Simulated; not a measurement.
# Nudged elastic band run: GaH2OS

input.yaml

```yaml
crystal:
  periodic: [false, false, false]
  atoms:
    - { symbol: O, position_ang: [-0.835788, -0.120429, -0.772214] }
    - { symbol: S, position_ang: [-1.17875, 0.817304, 0.709117] }
    - { symbol: Ga, position_ang: [1.07232, 0.8638, 0.134841] }
    - { symbol: H, position_ang: [-0.929881, -1.05773, -0.543107] }
    - { symbol: H, position_ang: [1.8721, -0.502935, 0.471364] }
magnetization:
  spin_polarized: true
  initial_magnetization: 1
basis:
  gaussian: { orbitals: def2-SVPD }
hamiltonian:
  xc: b3lyp
neb:
  order_check: false
  images: 7
  f_tol: 0.5
  max_iterations: 60
  final_atoms:
    - { symbol: O, position_ang: [-0.61855065, -0.83521208, -0.86224246] }
    - { symbol: S, position_ang: [1.05287604, 1.15899954, 1.3584433] }
    - { symbol: Ga, position_ang: [-0.63010467, 0.84395936, -0.14691482] }
    - { symbol: H, position_ang: [-1.29548855, -1.05647708, -1.51245511] }
    - { symbol: H, position_ang: [1.49126883, -0.11125974, 1.16317009] }
  initial_path:
    images:
      - { positions_ang: [[-0.835788, -0.120429, -0.772214], [-1.17875, 0.817304, 0.709117], [1.07232, 0.8638, 0.134841], [-0.929881, -1.05773, -0.543107], [1.8721, -0.502935, 0.471364]] }
      - { positions_ang: [[-0.75914694, -0.13754382, -0.74812489], [-1.04758075, 0.72347471, 0.77096657], [1.13409028, 0.9112479, 0.04033499], [-0.93667116, -1.05631134, -0.57890967], [1.60930956, -0.44085744, 0.515734]] }
      - { positions_ang: [[-0.68250587, -0.15465863, -0.72403579], [-0.91641151, 0.62964541, 0.83281615], [1.19586057, 0.95869579, -0.05417102], [-0.94346131, -1.05489268, -0.61471233], [1.34651913, -0.37877989, 0.56010399]] }
      - { positions_ang: [[-0.60586481, -0.17177345, -0.69994668], [-0.78524226, 0.53581612, 0.89466572], [1.25763085, 1.00614369, -0.14867703], [-0.95025147, -1.05347402, -0.650515], [1.08372869, -0.31670233, 0.60447399]] }
      - { positions_ang: [[-0.52922375, -0.18888827, -0.67585758], [-0.65407301, 0.44198682, 0.9565153], [1.31940114, 1.05359158, -0.24318304], [-0.95704163, -1.05205536, -0.68631767], [0.82093825, -0.25462477, 0.64884399]] }
      - { positions_ang: [[-0.55155547, -0.35046922, -0.7224538], [-0.22733575, 0.62124, 1.0569973], [0.83202468, 1.00118353, -0.21911598], [-1.04165336, -1.05316079, -0.89285203], [0.9885209, -0.21878352, 0.77742551]] }
      - { positions_ang: [[-0.5738872, -0.51205017, -0.76905002], [0.19940152, 0.80049318, 1.1574793], [0.34464823, 0.94877547, -0.19504893], [-1.12626509, -1.05426622, -1.09938639], [1.15610354, -0.18294226, 0.90600704]] }
      - { positions_ang: [[-0.59621893, -0.67363113, -0.81564624], [0.62613878, 0.97974636, 1.2579613], [-0.14272822, 0.89636742, -0.17098187], [-1.21087682, -1.05537165, -1.30592075], [1.32368619, -0.147101, 1.03458857]] }
      - { positions_ang: [[-0.61855065, -0.83521208, -0.86224246], [1.05287604, 1.15899954, 1.3584433], [-0.63010467, 0.84395936, -0.14691482], [-1.29548855, -1.05647708, -1.51245511], [1.49126883, -0.11125974, 1.16317009]] }
```

Command:

```bash
$ dft run input.yaml --threads 2 --pin off --max-ram 3072MiB --backend cpu --events-out ev --progress --plain --runs-dir out
```

Output, in part (warnings, iteration lines, the closing report on the highest movable image, with atoms numbered from 0):

```
NEB end point (image 0): max|allowed force component| = 1.879e-2 eV/Å (the criterion of neb.relax_end_points is 1.000e-1)
NEB end point (image 8): max|allowed force component| = 7.673e-3 eV/Å (the criterion of neb.relax_end_points is 1.000e-1)
NEB iter   1: max|band force component| = 8.608e1 eV/Å  barrier→ = 19.6831 eV  barrier← = 22.0777 eV  Δτ_max = 0.1980 Å  (338 SCF iters)
NEB iter   2: max|band force component| = 2.300e1 eV/Å  barrier→ = 3.1302 eV  barrier← = 5.5248 eV  Δτ_max = 0.2000 Å  (278 SCF iters)
NEB iter   3: max|band force component| = 1.375e1 eV/Å  barrier→ = 0.8344 eV  barrier← = 3.2290 eV  Δτ_max = 0.2000 Å  (282 SCF iters)
NEB iter   4: max|band force component| = 5.866e0 eV/Å  barrier→ = 0.6018 eV  barrier← = 2.9964 eV  Δτ_max = 0.1874 Å  (283 SCF iters)
NEB iter   5: max|band force component| = 2.858e0 eV/Å  barrier→ = 0.5713 eV  barrier← = 2.9659 eV  Δτ_max = 0.1881 Å  (277 SCF iters)
NEB iter   6: max|band force component| = 1.108e0 eV/Å  barrier→ = 0.5745 eV  barrier← = 2.9691 eV  Δτ_max = 0.1964 Å  (279 SCF iters)
NEB iter   7: max|band force component| = 1.015e0 eV/Å  barrier→ = 0.5747 eV  barrier← = 2.9692 eV  Δτ_max = 0.1811 Å  (288 SCF iters)
NEB iter   8: max|band force component| = 1.797e0 eV/Å  barrier→ = 0.5586 eV  barrier← = 2.9532 eV  Δτ_max = 0.0946 Å  (281 SCF iters)
NEB iter   9: max|band force component| = 3.778e0 eV/Å  barrier→ = 0.5567 eV  barrier← = 2.9513 eV  Δτ_max = 0.0477 Å  (291 SCF iters)
NEB iter  10: max|band force component| = 3.677e0 eV/Å  barrier→ = 0.5581 eV  barrier← = 2.9527 eV  Δτ_max = 0.0950 Å  (280 SCF iters)
NEB iter  11: max|band force component| = 3.320e0 eV/Å  barrier→ = 0.5600 eV  barrier← = 2.9546 eV  Δτ_max = 0.1912 Å  (273 SCF iters)
NEB iter  12: max|band force component| = 1.085e0 eV/Å  barrier→ = 0.5597 eV  barrier← = 2.9543 eV  Δτ_max = 0.1836 Å  (268 SCF iters)
NEB iter  13: max|band force component| = 8.339e-1 eV/Å  barrier→ = 0.5592 eV  barrier← = 2.9538 eV  Δτ_max = 0.1086 Å  (247 SCF iters)
NEB iter  14: max|band force component| = 3.633e-1 eV/Å  barrier→ = 0.5590 eV  barrier← = 2.9536 eV  CI = image 2  Δτ_max = 0.0000 Å  (525 SCF iters)
Total energy: -65281.50318063 eV, -2399.0509924959 hartree
Atom 0 at    -0.775085    -0.040783    -0.673739 Å, force     0.003997     0.001863     0.026983 eV/Å
Atom 1 at    -0.787546     0.318534     1.040103 Å, force    -0.016799     0.000045    -0.010040 eV/Å
Atom 2 at     1.373399     0.915756    -0.479849 Å, force     0.008644     0.010651    -0.019231 eV/Å
Atom 3 at    -0.891332    -0.996931    -0.770752 Å, force     0.000408    -0.000852    -0.007928 eV/Å
Atom 4 at     1.080565    -0.196566     0.884238 Å, force     0.003750    -0.011707     0.010216 eV/Å
Dipole moment:     0.218951    -0.211692    -0.207555 e Å
```

It converged. The threshold of 0.5 eV/Å is loose, so the images may lie well off the minimum-energy path. Neighbouring images differ by up to 1.5 eV, so the band resolves the path poorly. Another band between the same ends (7 images) ends at a top of the same energy, where a vibrational analysis finds 1 clearly imaginary mode.

Final band (atoms are numbered from 1 in the order of the input):

```json
{"image": "0", "path coordinate (Å)": "0.00", "energy (kJ/mol)": "0.0", "O1–S2 (Å)": "1.79", "Ga3–H5 (Å)": "1.62", "S2–H5 (Å)": "3.33"}
{"image": "1", "path coordinate (Å)": "0.71", "energy (kJ/mol)": "37.3", "O1–S2 (Å)": "1.79", "Ga3–H5 (Å)": "1.62", "S2–H5 (Å)": "2.68"}
{"image": "2", "path coordinate (Å)": "1.43", "energy (kJ/mol)": "53.9", "O1–S2 (Å)": "1.75", "Ga3–H5 (Å)": "1.78", "S2–H5 (Å)": "1.94"}
{"image": "3", "path coordinate (Å)": "2.14", "energy (kJ/mol)": "-86.4", "O1–S2 (Å)": "2.30", "Ga3–H5 (Å)": "2.18", "S2–H5 (Å)": "1.40"}
{"image": "4", "path coordinate (Å)": "2.86", "energy (kJ/mol)": "-131.8", "O1–S2 (Å)": "2.57", "Ga3–H5 (Å)": "2.93", "S2–H5 (Å)": "1.36"}
{"image": "5", "path coordinate (Å)": "3.58", "energy (kJ/mol)": "-190.6", "O1–S2 (Å)": "3.20", "Ga3–H5 (Å)": "2.67", "S2–H5 (Å)": "1.36"}
{"image": "6", "path coordinate (Å)": "4.31", "energy (kJ/mol)": "-218.8", "O1–S2 (Å)": "3.55", "Ga3–H5 (Å)": "2.70", "S2–H5 (Å)": "1.36"}
{"image": "7", "path coordinate (Å)": "5.03", "energy (kJ/mol)": "-220.2", "O1–S2 (Å)": "3.45", "Ga3–H5 (Å)": "2.67", "S2–H5 (Å)": "1.36"}
{"image": "8", "path coordinate (Å)": "5.75", "energy (kJ/mol)": "-231.0", "O1–S2 (Å)": "3.42", "Ga3–H5 (Å)": "2.67", "S2–H5 (Å)": "1.36"}
```

Run time: 7.3 min on 2 threads of Arm Neoverse V1, with other jobs on the host, peak memory 0.33 GiB.
